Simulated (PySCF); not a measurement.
CHO2 (SMILES [O]C=O), doublet, geometry from GFN2-xTB.

Here is a job for PySCF.
```python
from pyscf import gto, scf, dft

mol = gto.Mole()
mol.atom = '''
    O     1.15623491   -0.01312691    0.00983414
    C    -0.02457140    0.19152173    0.00045866
    O    -1.11548103   -0.30452915   -0.01059486
    H    -0.17860263    1.39211811    0.00333384
'''
mol.basis = 'sto-3g'
mol.spin = 1
mol.verbose = 4
mol.build()

mf = dft.UKS(mol)
mf.xc = 'b3lyp'
mf = mf.density_fit(auxbasis='def2-universal-jkfit')
mf.kernel()
```

Give the dipole moment at the level DF-B3LYP/STO-3G (PySCF).

1.13 D

Predict the total energy from DF-B3LYP/STO-3G.

-186.4532 Eh

What is the computed number of basis functions (DF-B3LYP/STO-3G)?

16

Predict the nuclear repulsion energy from DF-B3LYP/STO-3G.

64.1671 Eh

These values belong to the state on which the SCF converged, which isn't shown to be the lowest.
